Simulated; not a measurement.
Results of a calculation; reference values are marked as such.
Species: Ac LXXVII. Configuration: [Ne] 3s2 3p1 (the NIST ground configuration).

Level of theory: Dirac Kohn-Sham, PBE, spin-unpolarised, spherical densities, point nucleus; open shells are shared between the two j in proportion to 2j + 1 (a radial shooting solver on a logarithmic mesh with Libxc functionals).

Energy parts (eV):
| part | energy |
|---|---|
| total | -490436.82 |
| kinetic | 623180.54 |
| electron-nucleus | -1144214.47 |
| Hartree | 35925.54 |
| exchange-correlation | -5328.43 |

Orbitals (lengths in bohr, moments of r in powers of bohr; r(max) is where P^2 peaks):
| orbital | occ. | eigenvalue (eV) | <1/r> | r(max) | <r^4> | small-component weight |
|---|---|---|---|---|---|---|
| 1s1/2 | 2 | -114188.8 | 116.1 | 0.008598 | 2.319e-07 | 1.18e-01 |
| 2s1/2 | 2 | -26641.18 | 29.50 | 0.05069 | 0.00003025 | 2.83e-02 |
| 2p1/2 | 2 | -26013.15 | 29.33 | 0.03644 | 0.00001734 | 2.82e-02 |
| 2p3/2 | 4 | -22672.73 | 22.23 | 0.04483 | 0.00003050 | 2.44e-02 |
| 3s1/2 | 2 | -10838.97 | 11.70 | 0.1369 | 0.0008225 | 1.12e-02 |
| 3p1/2 | 0.333333 | -10615.00 | 11.60 | 0.1262 | 0.0006713 | 1.11e-02 |
| 3p3/2 | 0.666667 | -9700.182 | 9.629 | 0.1408 | 0.0009672 | 1.01e-02 |
| 3d3/2 | 0 | -9435.612 | 9.478 | 0.1064 | 0.0005469 | 9.82e-03 |
| 3d5/2 | 0 | -9229.867 | 9.067 | 0.1103 | 0.0006090 | 9.56e-03 |
| 4s1/2 | 0 | -5794.503 | 6.126 | 0.2717 | 0.009032 | 5.92e-03 |

The highest occupied level is 3p3/2 at -9700.2 eV. Summed over all electrons, <r^2> = 0.1014 bohr^2, which gives a Langevin (diamagnetic) susceptibility term of -0.0803 x 10^-6 cm^3/mol. The density falls to 0.001 e/bohr^3 at r = 0.44 bohr.

Time and hardware: the run behind this took 0.08 s on one thread (processor not recorded).
